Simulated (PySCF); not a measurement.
Substituent chemical shifts

Parent skeleton `[CH3:1][O:2][SiH2:3][O:4][CH3:5]`; one hydrogen on atom 3 is replaced by X. Hydrogens on one atom are averaged.

Theoretical values (PySCF 2.14): coordinates at the GFN2-xTB level, NMR shieldings at PBE0/pcSseg-1/GIAO. No relativistic terms, averaged over atoms made equivalent by symmetry, fast rotation or ring inversion, a single conformation, in vacuum.

Chemical shifts δ = σref − σ; ¹³C (σref 186.93), ²⁹Si (σref 349.16), ¹H (σref 31.72) against TMS; ¹⁷O (σref 336.08) vs H2O, all at this level.

Parent (X = H): C1/C5 51.6, O2/O4 17.6, Si3 -34.4, H(C1)/H(C5) 3.85, H(Si3) 4.73 ppm. Effects are Δδ = δ(X) − δ(H), positive for deshielding.

Known members:
```csv
X,C1/C5,O2/O4,Si3,H(C1)/H(C5),H(Si3)
C2F5,+3.0,+2.6,-22.8,+0.26,-0.25
CH2OCH3,+1.0,+2.9,-2.1,+0.08,+0.21
2-furyl,+0.5,+4.2,-12.9,+0.21,+0.49
CH=NMe,+0.6,+5.6,-18.9,+0.14,+0.03
cBu,+0.2,-1.8,+7.2,-0.04,+0.06
```

Four more derivatives gave (Δδ, ppm):
```json
{"compound": "1", "C1/C5": "-1.0", "O2/O4": "+8.7", "Si3": "-9.5", "H(C1)/H(C5)": "-0.05", "H(Si3)": "-0.07"}
{"compound": "2", "C1/C5": "+2.0", "O2/O4": "+6.9", "Si3": "-21.1", "H(C1)/H(C5)": "+0.17", "H(Si3)": "-0.13"}
{"compound": "3", "C1/C5": "-0.2", "O2/O4": "-0.6", "Si3": "-19.1", "H(C1)/H(C5)": "-0.04", "H(Si3)": "+0.27"}
{"compound": "4", "C1/C5": "+1.6", "O2/O4": "+2.1", "Si3": "-19.7", "H(C1)/H(C5)": "+0.16", "H(Si3)": "-0.04"}
```

Q: Their substituents are CCl3, CF3, N(SiH3)2, N=CH2. Which is which?

A: 1: X = N(SiH3)2 (CO[SiH](OC)N([SiH3])[SiH3]); 2: X = CCl3 (CO[SiH](OC)C(Cl)(Cl)Cl); 3: X = N=CH2 (C=N[SiH](OC)OC); 4: X = CF3 (CO[SiH](OC)C(F)(F)F).

Experimental scales use liquid or dissolved standards, which lie at an offset from isolated H2O (liquid H2O: subtract about 36 ppm).

Run times: 10 timed runs behind this (PBE0/pcSseg-1 NMR shielding; inputs of 13 to 23 atoms) took 10 to 87 s of wall time each (median 49 s), on one thread of Arm Neoverse V1 (where recorded). Some hosts were shared with other jobs, which can slow a run.
